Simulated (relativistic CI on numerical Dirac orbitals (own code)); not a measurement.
**Hyperfine structure of Ac³²⁺, mass number 227**

Method of calculation: Dirac-Coulomb-Breit CI, separate exchange-only KLI orbitals for each configuration, model QED (radiative potential, 1s self-energy scaled to tabulated hydrogen-like ionisation energies), unscaled Slater integrals (own radial code, finite nucleus).

Configuration list (outside the closed core [Ar] 3d10): 4s²4p⁶4d¹⁰4f¹¹, 4s²4p⁶4d¹⁰4f¹⁰5s, 4s²4p⁶4d⁹4f¹², 4s²4p⁶4d¹⁰4f⁹5s², 4s²4p⁶4d¹⁰4f¹⁰5p, 4s²4p⁶4d⁸4f¹³, 4s²4p⁵4d¹⁰4f¹², 4s²4p⁶4d¹⁰4f¹⁰5d, 4s4p⁶4d¹⁰4f¹², 4s²4p⁴4d¹⁰4f¹³, 4s²4p⁵4d⁹4f¹³, 4p⁶4d¹⁰4f¹³, 4s4p⁶4d⁹4f¹³, 4s4p⁶4d¹⁰4f¹¹5s, 4s4p⁵4d¹⁰4f¹³, 4s4p⁶4d¹⁰4f¹¹6s. Levels of other configurations are missing.

Nuclear spin I = 3/2, μ = 1.1 μN, Q = 1.74 b (tables of Stone and Pyykkö). The electronic factors are computed for point nuclear moments, without core polarisation or the Bohr-Weisskopf and QED corrections.

```json
{"Level": "4s²4p⁶4d¹⁰4f¹¹ ⁴I°15/2", "E (cm⁻¹)": "0.0", "A (MHz)": "3628", "B (MHz)": "-8970"}
{"Level": "4s²4p⁶4d¹⁰4f¹¹ ²H°11/2", "E (cm⁻¹)": "43176.2", "A (MHz)": "3721", "B (MHz)": "-408"}
{"Level": "4s²4p⁶4d¹⁰4f¹¹ ⁴I°13/2", "E (cm⁻¹)": "68282.2", "A (MHz)": "4169", "B (MHz)": "-6840"}
{"Level": "4s²4p⁶4d¹⁰4f¹¹ ²D°5/2", "E (cm⁻¹)": "86714.4", "A (MHz)": "3685", "B (MHz)": "-11000"}
{"Level": "4s²4p⁶4d¹⁰4f¹¹ ²K°15/2", "E (cm⁻¹)": "120109.7", "A (MHz)": "4263", "B (MHz)": "-20600"}
{"Level": "4s²4p⁶4d¹⁰4f¹¹ ⁴G°9/2", "E (cm⁻¹)": "127993.2", "A (MHz)": "3518", "B (MHz)": "-3270"}
```

Levels with J = 0, under 50 % of one LS term, or S terms without an open s electron are left out. Small factors come from cancelling terms and can be off by tens of per cent or more.

At this charge energies of transitions that change n are usually good to better than 1 %, and those within a shell (Δn = 0) to a few per cent. Terms inside the open d or f shell come out 10 to 20 % too wide with unscaled integrals.

Q: Give the hyperfine levels of 4s²4p⁶4d¹⁰4f¹¹ ⁴I°15/2 relative to its centre of gravity.

A: With K = F(F + 1) − I(I + 1) − J(J + 1), E = AK/2 + B[¾K(K + 1) − I(I + 1)J(J + 1)]/[2I(2I − 1)J(2J − 1)]: F = 6: -49520, F = 7: -18750, F = 8: 11300, F = 9: 38570 MHz.

LS names give the leading component of a level, which can be under half, so a name can repeat, a term be missing and a line seem to break the LS rules.

Cost: the calculation behind this took 2.5 s of wall time on one thread (processor not recorded).
